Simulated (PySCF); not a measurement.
C$_{2}$H$_{7}$AlCl$_{2}$O, singlet, at a GFN2-xTB geometry (such geometries of metal compounds can be far from the true shape); CASSCF(10,9)/STO-3G (PySCF).

PySCF was given this input:
```python
from pyscf import gto, scf, mcscf
import numpy

mol = gto.M(
    atom='''
Al   -0.119459   -0.134605    0.448806
Cl    0.474307    1.611236    1.377929
Cl    1.306110   -1.534358   -0.050960
C    -1.952301   -0.822762    0.856028
H    -2.700935   -0.033277    0.946448
H    -1.973573   -1.361887    1.805612
H    -2.325338   -1.528296    0.110489
C    -0.673882    0.148893   -2.603832
O    -0.417167    0.721470   -1.330208
H    -1.674717    0.410877   -2.952268
H    -0.605081   -0.928869   -2.474213
H     0.072018    0.471791   -3.332118
H    -0.412061    1.684058   -1.368414
''',
    basis='sto-3g',
    charge=0,
    spin=0,
    verbose=4,
)

mf = scf.RHF(mol)
mf.kernel()
mc = mcscf.CASSCF(mf, 9, 10)
mc.fix_spin_(ss=0.0)
mc.kernel()
occ = numpy.linalg.eigvalsh(mc.fcisolver.make_rdm1(mc.ci, mc.ncas, mc.nelecas))[::-1]
ss = mc.fcisolver.spin_square(mc.ci, mc.ncas, mc.nelecas)[0]
print('natural occupations', occ.round(4), ' <S^2>', round(ss, 4))
```

It wrote (shortened):

```
PySCF version 2.14.0

[INPUT] verbose = 4
[INPUT] num. atoms = 13
[INPUT] num. electrons = 74
[INPUT] charge = 0
[INPUT] spin (= nelec alpha-beta = 2S) = 0
[INPUT] symmetry False subgroup None
[INPUT] Mole.unit = angstrom
[INPUT] Symbol           X                Y                Z      unit          X                Y                Z       unit  Magmom
[...]
nuclear repulsion = 445.342688682631
number of shells = 31
number of NR pGTOs = 147
number of NR cGTOs = 49
basis = sto-3g
ecp = {}

******** <class 'pyscf.scf.hf.RHF'> ********
method = RHF
initial guess = minao
damping factor = 0
level_shift factor = 0
DIIS = <class 'pyscf.scf.diis.CDIIS'>
diis_start_cycle = 1
diis_space = 8
diis_damp = 0
SCF conv_tol = 1e-09
SCF conv_tol_grad = None
SCF max_cycles = 50
direct_scf = True
direct_scf_tol = 1e-13
Set gradient conv threshold to 3.16228e-05
Initial guess from minao.
init E= -1300.83220180204
[...]
cycle= 1 E= -1301.08500492732  delta_E= -0.253  |g|=  0.4  |ddm|= 3.96
[...]
cycle= 2 E= -1301.15177412202  delta_E= -0.0668  |g|= 0.0954  |ddm|= 0.733
[...]
cycle= 3 E= -1301.1553583442  delta_E= -0.00358  |g|= 0.0244  |ddm|= 0.159
[...]
cycle= 4 E= -1301.15571151663  delta_E= -0.000353  |g|= 0.00317  |ddm|= 0.0609
[...]
cycle= 5 E= -1301.15571771605  delta_E= -6.2e-06  |g|= 0.000708  |ddm|= 0.00803
[...]
cycle= 6 E= -1301.15571804759  delta_E= -3.32e-07  |g|= 0.000106  |ddm|= 0.00186
[...]
cycle= 7 E= -1301.15571805515  delta_E= -7.56e-09  |g|= 1.45e-05  |ddm|= 0.000292
[...]
cycle= 8 E= -1301.15571805527  delta_E= -1.18e-10  |g|= 3.44e-06  |ddm|= 3.5e-05
[...]
Extra cycle  E= -1301.15571805527  delta_E= -5.46e-12  |g|= 1.11e-06  |ddm|= 6.27e-06
converged SCF energy = -1301.15571805527

******** <class 'pyscf.mcscf.mc1step.CASSCF'> ********
CAS (5e+5e, 9o), ncore = 32, nvir = 8
max_cycle_macro = 50
max_cycle_micro = 4
conv_tol = 1e-07
conv_tol_grad = None
orbital rotation max_stepsize = 0.02
orbital rotation threshold for CI restart = 0.01
augmented hessian ah_max_cycle = 30
augmented hessian ah_conv_tol = 1e-12
augmented hessian ah_linear dependence = 1e-14
augmented hessian ah_level shift = 1e-08
augmented hessian ah_start_tol = 2.5
augmented hessian ah_start_cycle = 3
augmented hessian ah_grad_trust_region = 3
kf_trust_region = 3
kf_interval = 4
ci_response_space = 4
ci_grad_trust_region = 3
with_dep4 0
natorb = False
canonicalization = True
sorting_mo_energy = False
ao2mo_level = 2
internal_rotation = False
******** <class 'pyscf.fci.addons.SpinPenaltyFCISolver'> ********
max. cycles = 50
conv_tol = 1e-08
davidson only = True
linear dependence = 1e-12
level shift = 0.001
max iter space = 12
nroots = 1
pspace_size = 400
spin = None
CASCI E = -1301.15857573631  S^2 = 0.0000000
Set conv_tol_grad to 0.000316228
macro iter   1 ( 21 JK    4 micro), CASSCF E = -1301.16328100678  dE = -4.70527047e-03  S^2 = 0.0000000
               |grad[o]|=0.00574  |grad[c]|=0.0172  |ddm|=0.0147  |maxRot[o]|=0.281
macro iter   2 ( 21 JK    4 micro), CASSCF E = -1301.16906131655  dE = -5.78030977e-03  S^2 = 0.0000000
               |grad[o]|=0.0119  |grad[c]|=0.0238  |ddm|=0.0161  |maxRot[o]|=0.269
macro iter   3 ( 12 JK    3 micro), CASSCF E = -1301.17003818775  dE = -9.76871195e-04  S^2 = 0.0000000
               |grad[o]|=0.00723  |grad[c]|=0.029  |ddm|=0.00872  |maxRot[o]|=0.124
macro iter   4 (  7 JK    2 micro), CASSCF E = -1301.17052718847  dE = -4.89000721e-04  S^2 = 0.0000000
               |grad[o]|=0.00507  |grad[c]|=0.00279  |ddm|=0.0061  |maxRot[o]|=0.0698
macro iter   5 (  7 JK    2 micro), CASSCF E = -1301.17121385821  dE = -6.86669739e-04  S^2 = 0.0000000
               |grad[o]|=0.00506  |grad[c]|=0.00253  |ddm|=0.00427  |maxRot[o]|=0.0698
macro iter   6 ( 12 JK    3 micro), CASSCF E = -1301.17240511555  dE = -1.19125734e-03  S^2 = 0.0000000
               |grad[o]|=0.00566  |grad[c]|=0.0107  |ddm|=0.0199  |maxRot[o]|=0.0928
macro iter   7 ( 12 JK    3 micro), CASSCF E = -1301.17335095504  dE = -9.45839490e-04  S^2 = 0.0000000
[...]
               |grad[o]|=0.00132  |grad[c]|=0.012  |ddm|=0.00096  |maxRot[o]|=0.0494
macro iter  33 (  7 JK    2 micro), CASSCF E = -1301.21783409672  dE = -1.80905249e-05  S^2 = 0.0000000
               |grad[o]|=0.000508  |grad[c]|=0.0057  |ddm|=0.000413  |maxRot[o]|=0.0506
macro iter  34 (  7 JK    2 micro), CASSCF E = -1301.21784238774  dE = -8.29101714e-06  S^2 = 0.0000000
               |grad[o]|=0.000691  |grad[c]|=0.00325  |ddm|=0.000335  |maxRot[o]|=0.0236
macro iter  35 (  7 JK    2 micro), CASSCF E = -1301.21786696922  dE = -2.45814836e-05  S^2 = 0.0000000
               |grad[o]|=0.000335  |grad[c]|=0.00239  |ddm|=0.000885  |maxRot[o]|=0.0493
macro iter  36 (  7 JK    2 micro), CASSCF E = -1301.21795153272  dE = -8.45635047e-05  S^2 = 0.0000000
               |grad[o]|=0.000503  |grad[c]|=0.0137  |ddm|=0.00545  |maxRot[o]|=0.0696
macro iter  37 (  7 JK    2 micro), CASSCF E = -1301.21814063198  dE = -1.89099255e-04  S^2 = 0.0000000
               |grad[o]|=0.00127  |grad[c]|=0.0204  |ddm|=0.00814  |maxRot[o]|=0.0697
macro iter  38 (  7 JK    2 micro), CASSCF E = -1301.21847957944  dE = -3.38947457e-04  S^2 = 0.0000000
               |grad[o]|=0.00192  |grad[c]|=0.0179  |ddm|=0.0101  |maxRot[o]|=0.0697
macro iter  39 (  7 JK    2 micro), CASSCF E = -1301.21897007577  dE = -4.90496333e-04  S^2 = 0.0000000
               |grad[o]|=0.00285  |grad[c]|=0.0123  |ddm|=0.0106  |maxRot[o]|=0.0697
macro iter  40 (  7 JK    2 micro), CASSCF E = -1301.21956099185  dE = -5.90916079e-04  S^2 = 0.0000000
               |grad[o]|=0.00369  |grad[c]|=0.00587  |ddm|=0.0107  |maxRot[o]|=0.0697
macro iter  41 (  7 JK    2 micro), CASSCF E = -1301.22016123611  dE = -6.00244264e-04  S^2 = 0.0000000
               |grad[o]|=0.00401  |grad[c]|=0.00412  |ddm|=0.0104  |maxRot[o]|=0.0697
macro iter  42 (  7 JK    2 micro), CASSCF E = -1301.22067205214  dE = -5.10816032e-04  S^2 = 0.0000000
               |grad[o]|=0.00359  |grad[c]|=0.0103  |ddm|=0.0091  |maxRot[o]|=0.0692
macro iter  43 ( 21 JK    4 micro), CASSCF E = -1301.21945495364  dE =  1.21709851e-03  S^2 = 0.0000000
               |grad[o]|=0.00245  |grad[c]|=0.0107  |ddm|=0.0048  |maxRot[o]|=0.162
macro iter  44 ( 21 JK    4 micro), CASSCF E = -1301.21982329620  dE = -3.68342566e-04  S^2 = 0.0000000
               |grad[o]|=0.00664  |grad[c]|=0.00802  |ddm|=0.00302  |maxRot[o]|=0.0466
macro iter  45 (  7 JK    2 micro), CASSCF E = -1301.22053333119  dE = -7.10034983e-04  S^2 = 0.0000000
               |grad[o]|=0.00556  |grad[c]|=0.00265  |ddm|=0.00587  |maxRot[o]|=0.0383
macro iter  46 (  7 JK    2 micro), CASSCF E = -1301.22126307352  dE = -7.29742338e-04  S^2 = 0.0000000
               |grad[o]|=0.00495  |grad[c]|=0.00292  |ddm|=0.00754  |maxRot[o]|=0.0518
macro iter  47 ( 17 JK    4 micro), CASSCF E = -1301.21964906018  dE =  1.61401335e-03  S^2 = 0.0000000
               |grad[o]|=0.00423  |grad[c]|=0.0261  |ddm|=0.00994  |maxRot[o]|=0.0973
macro iter  48 ( 21 JK    4 micro), CASSCF E = -1301.22018715980  dE = -5.38099624e-04  S^2 = 0.0000000
               |grad[o]|=0.00754  |grad[c]|=0.00637  |ddm|=0.0034  |maxRot[o]|=0.0681
macro iter  49 (  7 JK    2 micro), CASSCF E = -1301.22102040843  dE = -8.33248632e-04  S^2 = 0.0000000
               |grad[o]|=0.00754  |grad[c]|=0.00273  |ddm|=0.00497  |maxRot[o]|=0.0355
macro iter  50 (  7 JK    2 micro), CASSCF E = -1301.22188671147  dE = -8.66303041e-04  S^2 = 0.0000000
               |grad[o]|=0.00683  |grad[c]|=0.00226  |ddm|=0.00589  |maxRot[o]|=0.0493
1-step CASSCF not converged,  50 macro (557 JK 133 micro) steps
CASSCF canonicalization
Density matrix diagonal elements [1.99017398 1.98024581 1.97835415 1.99384973 1.98245548 0.02328843
 0.02255646 0.02272502 0.00635095]
CASSCF energy = -1301.22188671147
CASCI E = -1301.22188671147  E(CI) = -23.6301751969772  S^2 = 0.0000000
natural occupations [1.9985 1.9956 1.9798 1.9773 1.9748 0.0237 0.0232 0.0219 0.0053]  <S^2> 0.0
```

The run did not converge; its last values are not results.
